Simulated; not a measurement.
`B[Se]CC` + dimethylamine → `BN(C)C` + `CC[SeH]`  (ligand exchange at a B–Se bond)

Isolated molecules relaxed with PBE0-D4/def2-TZVP; ΔE leaves out vibrations. CCSD(T)/CBS is the MP2 limit (def2-TZVPP, def2-QZVPP) plus CCSD(T) − MP2 in def2-TZVPP, frozen cores. DFT in def2-TZVPP. B3LYP here is the variant with VWN-RPA as its local correlation; programs differ in this. For Se outer-core shells are correlated without core-valence functions, which leaves a few kJ/mol of doubt a bond. Scalar relativity is left out up to krypton. One conformer a species, not always the lowest.

`B[Se]CC`:

```xyz
11

B    -1.609    0.787    1.299
Se    0.127    1.397    0.885
C     0.952   -0.230    0.159
C     0.604   -0.462   -1.294
H    -1.907   -0.354    1.110
H    -2.366    1.586    1.754
H     2.026   -0.095    0.299
H     0.627   -1.053    0.793
H     1.111   -1.356   -1.668
H     0.907    0.383   -1.917
H    -0.471   -0.604   -1.421
```

`CNC`:

```xyz
10

C    -0.797   -0.817    0.396
N    -0.458    0.303   -0.450
C     0.856    0.835   -0.173
H    -1.772   -1.218    0.112
H    -0.870   -0.481    1.435
H    -0.062   -1.640    0.368
H    -0.521    0.031   -1.422
H     0.872    1.261    0.835
H     1.088    1.640   -0.874
H     1.664    0.086   -0.227
```

`BN(C)C`:

Cartesian coordinates in Å:
```
B -0.133 -0.256 1.553
N -0.017 -0.032 0.192
C 1.025 -0.613 -0.625
C -0.923 0.808 -0.557
H -1.029 0.267 2.152
H 0.664 -0.968 2.094
H 0.596 -1.233 -1.421
H 1.674 -1.233 -0.009
H 1.628 0.167 -1.102
H -1.418 0.237 -1.351
H -1.682 1.218 0.107
H -0.385 1.637 -1.033
```

`CC[SeH]`:

Cartesian coordinates in Å:
```
C 0.656 -0.175 0.710
C -0.652 -0.236 -0.047
Se -0.939 1.274 -1.259
H 0.738 -1.022 1.399
H 0.734 0.747 1.289
H 1.509 -0.214 0.030
H -1.507 -0.188 0.630
H -0.746 -1.152 -0.628
H 0.207 0.966 -2.124
```

Problem. Is it downhill or uphill in electronic energy at CCSD(T)/CBS, and by how much? (Estimate.)

Solution. The calculation gave: Downhill: ΔE = -0.63 eV.

Problem. What do these levels give: B3LYP-D4, B2PLYP, r2SCAN, B3LYP, SCS-MP2/def2-QZVPP, MP2/CBS(def2)? (Best estimate.)

Solution. The calculation gave: B3LYP-D4 -0.69, B2PLYP -0.67, r2SCAN -0.62, B3LYP -0.69, SCS-MP2/def2-QZVPP -0.66, MP2/CBS(def2) -0.62 eV.

Largest T1 diagnostic among the species: 0.012.

Wall times of runs on species here (9 to 12 atoms): PBE0-D4/def2-TZVPP single point (4 runs), 1.8 to 6 s each on 2 to 4 threads; B3LYP-D4/def2-TZVPP single point (4 runs), 2.3 to 9.5 s each on 2 to 4 threads; MP2/def2-QZVPP single point (4 runs), 12 to 55 s each on 2 to 4 threads; PBE0-D4/def2-TZVP relaxation (4 runs), 12 s to 1.9 min each on 2 to 4 threads; CCSD(T)/def2-TZVPP single point (4 runs), 26 s to 3.8 min each on 2 to 4 threads; PBE0-D4/def2-TZVP vibrational analysis (3 runs), 67 s to 5 min each on 2 threads. The processor was Arm Neoverse V2 (where recorded). Some hosts were shared with other jobs. The program was a development build.
